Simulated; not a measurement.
Initial-state core-level shifts of the plutonium ion Pu+ when its valence configuration changes from [Rn] 5f6 7s1. All-electron calculation, scalar-relativistic Kohn-Sham, PBEsol, spin-polarised, spherical densities, finite nucleus; open shells are filled with parallel spins first (spin-orbit coupling, left out, can overturn this in heavy ions); Fermi nuclear charge, rms radius 5.8948 fm. Program: a radial shooting solver on a logarithmic mesh with Libxc functionals. Shifts are changes of the shell-averaged eigenvalues in eV (positive: less bound); the change of the density at the nucleus, which sets a Mossbauer isomer shift, is in e/bohr^3, on a base of 8.014e+06.

valence               3s       3p       3d       4f  density at nucleus
5f5 7s1 7p1       -7.710   -7.709   -7.700   -7.685              +128.3
5f4.5 7s1 7p1.5  -11.904  -11.903  -11.888  -11.851              +206.0
5f5 7s2           -6.383   -6.382   -6.373   -6.357              +339.1
5f6 7p1           -1.376   -1.376   -1.377   -1.380              -208.4
5f4 7s1 7p2      -16.290  -16.287  -16.266  -16.197              +290.9
5f5 7p2           -9.061   -9.060   -9.051   -9.038              -108.0
5f5 6d1 7s1       -4.930   -4.930   -4.913   -4.908              +111.7
5f5.5 6d1 7s0.5   -1.790   -1.790   -1.779   -1.782               -57.2
5f5.5 6d0.5 7p1   -3.795   -3.795   -3.787   -3.790              -163.8

Timing: 10 timed runs behind this took 0.39 to 0.51 s of wall time each (median 0.44 s), on one thread (processor not recorded).
